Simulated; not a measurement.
Starting geometry of a relaxation: C2H6GaN (intended: SMILES C/N=[CH]\[GaH2]), all coordinates scaled by 0.85.

```xyz
10

C     -1.0616    -0.2846     0.2432
N     -0.8022     0.8691    -0.1195
C      0.2218     1.0883    -0.3548
Ga     1.3753    -0.1937    -0.1977
H     -0.7465    -0.4185     1.1148
H     -0.5907    -0.9250    -0.2878
H     -1.9744    -0.4433     0.1616
H      0.5717     1.8727    -0.6310
H      1.8845    -0.2992     1.0015
H      1.1220    -1.2659    -0.9303
```
Charge 0, spin multiplicity 1.

Question: Does this structure survive relaxation with PBE0/def2-TZVP, restricted as run, and what comes out?

Answer: After 16 energy evaluations the energy has fallen by 207.6 kcal/mol and the intended bonds are there. The end point (Cs): minimum.

Final geometry:
```xyz
10

C     -1.4009    -0.2389     0.4381
N     -0.9196     1.0225    -0.0404
C      0.2929     1.1081    -0.3861
Ga     1.6370    -0.3807    -0.3288
H     -1.7869    -0.1295     1.4552
H     -0.6247    -1.0355     0.4511
H     -2.2273    -0.5852    -0.1884
H      0.6090     2.0968    -0.7442
H      2.5530    -0.5692     0.9349
H      1.8673    -1.2885    -1.5915
```

The multiplicity was held at 1; other spin states were not compared, and one may lie lower. Bonds are judged by distance (1.2 times the sum of covalent radii, 1.32 for bridging hydrogen, 1.5 where pieces are held stiffly; atoms across a flat four-ring of two O, N, S or halogen bridges, and doubly bridged s-block atoms, are not joined).
